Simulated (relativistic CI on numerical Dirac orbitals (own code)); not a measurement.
Calculated at this level of theory: Dirac-Coulomb-Breit CI, orbitals from a KLI potential per configuration, QED by a radiative potential, unscaled Slater integrals (own radial code, finite nucleus).

CI space (outside the closed core [Ar]): 3d10 4s, 3d10 4p, 3d10 4d, 3d10 4f, 3d10 5s, 3d10 5p, 3d10 5d, 3d10 5f, 3d10 5g, 3d9 4s2, 3d9 4p2, 3d8 4s 4p2, 3d10 6s, 3d9 4p 4d, 3d10 6p, 3d9 4s 4p, 3d8 4s 4d2, 3d9 4p 4f, 3d10 6d, 3d10 6f, 3d9 4d2, 3d8 4s 4f2, 3d9 4d 4f, 3d10 7s, 3d9 4s 4d, 3d9 4f2, 3d9 4s 4f, 3d10 8s, 3d8 4s2 4p, 3d9 4s 5s, 3d8 4s2 4d, 3d8 4s2 4f, 3d9 4s 5p, 3d8 4s 4p 4d, 3d9 4s 5d, 3d9 4s 5f. Levels of other configurations are missing.

At this charge energies of transitions that change n are usually good to better than 1 %, and those within a shell (Δn = 0) to a few per cent.

Outline of the computed level scheme of Rf LXXVI. Lowest level of each configuration: 3d10 4s 2S_1/2 at 0.00 eV; 3d10 4p 2P°_1/2 at 186.04 eV; 3d10 4d 2D_3/2 at 1078.43 eV; 3d10 4f 2F°_5/2 at 1463.19 eV; 3d10 5s 2S_1/2 at 2619.26 eV; 3d10 5p 2P°_1/2 at 2709.44 eV; 3d10 5d 2D_3/2 at 3137.45 eV; 3d10 5f 2F°_5/2 at 3315.94 eV; 3d10 5g 2G_7/2 at 3402.54 eV.

Some strong electric-dipole decays among the lowest 16 levels: 3d10 5g 2G_9/2 → 3d10 4f 2F°_7/2 (1.5e+14 s⁻¹); 3d10 5g 2G_7/2 → 3d10 4f 2F°_5/2 (1.5e+14 s⁻¹); 3d10 5f 2F°_7/2 → 3d10 4d 2D_5/2 (8.8e+13 s⁻¹); 3d10 5f 2F°_5/2 → 3d10 4d 2D_3/2 (8.1e+13 s⁻¹); 3d10 5s 2S_1/2 → 3d10 4p 2P°_3/2 (5.9e+13 s⁻¹); 3d10 5d 2D_5/2 → 3d10 4p 2P°_3/2 (4.4e+13 s⁻¹); 3d10 5p 2P°_1/2 → 3d10 4s 2S_1/2 (4.0e+13 s⁻¹); 3d10 5p 2P°_1/2 → 3d10 4d 2D_3/2 (3.2e+13 s⁻¹).

LS names give the leading component of a level, which can be under half, so a name can repeat, a term be missing and a line seem to break the LS rules.

Run time: the calculation behind this took 3.1 s of wall time on one thread (processor not recorded).
